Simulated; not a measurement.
Cf VIII, configuration [Rn] 5f5. Method: scalar-relativistic Kohn-Sham, PBE, spin-unpolarised, spherical densities, finite nucleus; Fermi nuclear charge, rms radius 5.84 fm (estimated from 0.836 A^(1/3) + 0.57 fm); computed with a radial shooting solver on a logarithmic mesh with Libxc functionals.

Unscreened Slater integrals over Kohn-Sham orbitals (cm^-1).

integral    value
F0(5f,5f)  200930
F2(5f,5f)  102790
F4(5f,5f)   68244
F6(5f,5f)   50535
F0(5f,6p)  156620
F2(5f,6p)   68965
G2(5f,6p)   39158
G4(5f,6p)   30472
F0(5f,6s)  175920
G3(5f,6s)   51454
F0(5f,5d)  224450
F2(5f,5d)  111760
F4(5f,5d)   73710
G1(5f,5d)  136260
G3(5f,5d)   85112
G5(5f,5d)   61118
F0(6p,6p)  137510
F2(6p,6p)   76043
F0(6p,6s)  147680
G1(6p,6s)   93133
F0(6p,5d)  165340
F2(6p,5d)   58569
G1(6p,5d)   16864
G3(6p,5d)   16570
F0(6s,6s)  162040
F0(6s,5d)  188980
G2(6s,5d)   32853
F0(5d,5d)  259550
F2(5d,5d)  137650
F4(5d,5d)   94175

Derived for the open shells (J is the average intra-shell exchange parameter used in DFT+U). 5f: F4/F2 = 0.664, F6/F2 = 0.492, J = (286 F2 + 195 F4 + 250 F6)/6435 = 8600 cm^-1.

Run time: the run behind this took 0.17 s on one thread (processor not recorded).
